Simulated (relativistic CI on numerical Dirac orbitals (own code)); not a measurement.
Line list: Electric-dipole lines, Ds XIV

Method of calculation: Dirac-Coulomb-Breit CI, separate exchange-only KLI orbitals for each configuration, QED by a radiative potential, unscaled Slater integrals (own radial code, finite nucleus).

Configurations in the expansion (outside the closed core [Xe] 4f14): 5d10 5f11 6s2 6p6, 5d10 5f13 6s2 6p4, 5d10 5f12 6s2 6p5, 5d10 5f13 6p6, 5d10 5f12 6s 6p6, 5d10 5f13 6s 6p5, 5d10 5f11 6s 6p6 6d, 5d10 5f12 6s2 6p4 7s, 5d10 5f10 6s2 6p6 6d, 5d10 5f12 6s 6p5 7s, 5d9 5f12 6s2 6p6, 5d10 5f12 6p6 7s, 5d10 5f11 6s 6p6 7s, 5d8 5f13 6s2 6p6, 5d9 5f13 6s 6p6, 5d10 5f11 6p6 7s2. Levels of other configurations are missing.

| λ vac (nm) | Lower | Upper | A (s⁻¹) | gf | Branching (%) |
| --- | --- | --- | --- | --- | --- |
| 13.216 | 5d10 5f13 6s2 6p4 2G°_9/2 [1] | 5d10 5f13 6s 6p5 2F_7/2 [148] | 7.54e+10 | 1.58e+00 | 18.5 |
| 13.319 | 5d10 5f13 6s2 6p4 2F°_7/2 [4] | 5d10 5f13 6s 6p5 2F_7/2 [148] | 1.23e+11 | 2.61e+00 | 30.1 |
| 13.322 | 5d10 5f13 6s2 6p4 2F°_5/2 [7] | 5d10 5f13 6s 6p5 2F_5/2 [153] | 2.01e+11 | 3.21e+00 | 37.1 |
| 13.323 | 5d10 5f13 6s2 6p4 2D°_3/2 [3] | 5d10 5f13 6s 6p5 2D_5/2 [147] | 1.04e+11 | 1.65e+00 | 20.0 |
| 13.339 | 5d10 5f13 6s2 6p4 2G°_9/2 [1] | 5d10 5f13 6s 6p5 2G_9/2 [145] | 9.24e+10 | 2.46e+00 | 18.9 |
| 13.351 | 5d10 5f13 6s2 6p4 4G°_11/2 [2] | 5d10 5f13 6s 6p5 2G_9/2 [145] | 2.21e+11 | 5.90e+00 | 45.1 |
| 13.411 | 5d10 5f13 6s2 6p4 2G°_9/2 [10] | 5d10 5f13 6s 6p5 2G_7/2 [154] | 2.68e+11 | 5.77e+00 | 50.3 |
| 13.443 | 5d10 5f13 6s2 6p4 2D°_5/2 [5] | 5d10 5f13 6s 6p5 2D_5/2 [147] | 1.48e+11 | 2.41e+00 | 28.6 |
| 13.527 | 5d10 5f13 6s2 6p4 2G°_7/2 [11] | 5d10 5f13 6s 6p5 2F_5/2 [153] | 2.29e+11 | 3.78e+00 | 42.3 |
| 13.529 | 5d10 5f13 6s2 6p4 2G°_9/2 [1] | 5d10 5f13 6s 6p5 2F_7/2 [143] | 8.25e+10 | 1.81e+00 | 22.2 |
| 13.637 | 5d10 5f13 6s2 6p4 2F°_7/2 [4] | 5d10 5f13 6s 6p5 2F_7/2 [143] | 1.38e+11 | 3.07e+00 | 37.1 |
| 13.902 | 5d10 5f13 6s2 6p4 2F°_7/2 [6] | 5d10 5f13 6s 6p5 2D_5/2 [147] | 2.08e+11 | 3.61e+00 | 40.1 |
| 13.908 | 5d10 5f13 6s2 6p4 2F°_5/2 [12] | 5d10 5f13 6s 6p5 2D_3/2 [155] | 2.11e+11 | 2.45e+00 | 40.5 |
| 13.980 | 5d10 5f13 6s2 6p4 2G°_9/2 [10] | 5d10 5f13 6s 6p5 2G_9/2 [151] | 1.52e+11 | 4.45e+00 | 53.7 |
| 14.033 | 5d10 5f13 6s2 6p4 2F°_5/2 [12] | 5d10 5f13 6s 6p5 2G_7/2 [154] | 1.40e+11 | 3.31e+00 | 26.4 |
| 14.033 | 5d10 5f13 6s2 6p4 2F°_7/2 [6] | 5d10 5f13 6s 6p5 2G_9/2 [145] | 1.12e+11 | 3.32e+00 | 23.0 |
| 14.116 | 5d10 5f13 6s2 6p4 2D°_3/2 [3] | 5d10 5f13 6s 6p5 2F_5/2 [140] | 1.25e+11 | 2.24e+00 | 51.6 |
| 14.118 | 5d10 5f13 6s2 6p4 2F°_7/2 [4] | 5d10 5f13 6s 6p5 2F_5/2 [140] | 8.89e+10 | 1.59e+00 | 36.7 |
| 14.171 | 5d10 5f13 6s2 6p4 2G°_9/2 [1] | 5d10 5f13 6s 6p5 4F_7/2 [138] | 1.14e+11 | 2.75e+00 | 50.0 |
| 14.206 | 5d10 5f13 6s2 6p4 2G°_9/2 [1] | 5d10 5f13 6s 6p5 4G_11/2 [137] | 4.07e+10 | 1.48e+00 | 17.7 |
| 14.220 | 5d10 5f13 6s2 6p4 4G°_11/2 [2] | 5d10 5f13 6s 6p5 4G_11/2 [137] | 1.69e+11 | 6.17e+00 | 73.6 |
| 14.259 | 5d10 5f13 6s2 6p4 2G°_9/2 [1] | 5d10 5f13 6s 6p5 4F_9/2 [136] | 5.73e+10 | 1.75e+00 | 25.1 |
| 14.273 | 5d10 5f13 6s2 6p4 4G°_11/2 [2] | 5d10 5f13 6s 6p5 4F_9/2 [136] | 8.13e+10 | 2.48e+00 | 35.6 |
| 14.379 | 5d10 5f13 6s2 6p4 2F°_7/2 [4] | 5d10 5f13 6s 6p5 4F_9/2 [136] | 6.16e+10 | 1.91e+00 | 27.0 |
| 14.427 | 5d10 5f13 6s2 6p4 2D°_5/2 [5] | 5d10 5f13 6s 6p5 4F_7/2 [138] | 7.99e+10 | 1.99e+00 | 34.9 |
| 15.003 | 5d10 5f12 6s2 6p5 4H°_13/2 [13] | 5d10 5f12 6s2 6p4 7s 4G_11/2 [173] | 1.11e+11 | 4.48e+00 | 70.0 |
| 15.237 | 5d10 5f12 6s2 6p5 4G°_11/2 [14] | 5d10 5f12 6s2 6p4 7s 4H_13/2 [166] | 8.07e+10 | 3.93e+00 | 45.8 |
| 15.270 | 5d10 5f12 6s2 6p5 4H°_13/2 [13] | 5d10 5f12 6s2 6p4 7s 4I_15/2 [165] | 5.68e+10 | 3.18e+00 | 30.0 |
| 15.289 | 5d10 5f12 6s2 6p5 4G°_11/2 [17] | 5d10 5f12 6s2 6p4 7s 4G_11/2 [170] | 7.54e+10 | 3.17e+00 | 47.8 |
| 15.332 | 5d10 5f12 6s2 6p5 4I°_15/2 [15] | 5d10 5f12 6s2 6p4 7s 4I_15/2 [165] | 1.32e+11 | 7.43e+00 | 69.6 |

Terms are leading LS components. Brackets give the number of a level in order of energy, since labels repeat. The list gives strong lines, with weight on those to low levels, without lines whose two gauges differ by over a factor of 2.5, among the lowest 200 of 2980 levels, so that lines to higher ones, which can be the strongest, are missing. Levels whose partners in the same complex of configurations lie outside the list can be far off, and so can their lines. Rates are taken at the computed energies, electric ones in the length gauge.

At this charge transitions that keep the count of f electrons are usually good to a few per cent. Levels and lines within the n = 5 or 6 shells can be off by up to 10 % or somewhat more, and those that change n by about 2 %, since core polarisation is missing. Levels that differ in their count of f electrons can be misplaced by several ten thousand cm⁻¹, since the correlation energy of f electrons is missing or only estimated; rates across such gaps can be off by orders of magnitude. The computed lowest level isn't the tabulated ground level, which NIST ASD gives as 5f11 4I°15/2; for such ions that label comes from theory and may be the wrong one.

LS names give the leading component of a level, which can be under half, so a name can repeat, a term be missing and a line seem to break the LS rules.

The run behind this took 7.2 s of wall time on one thread (processor not recorded).
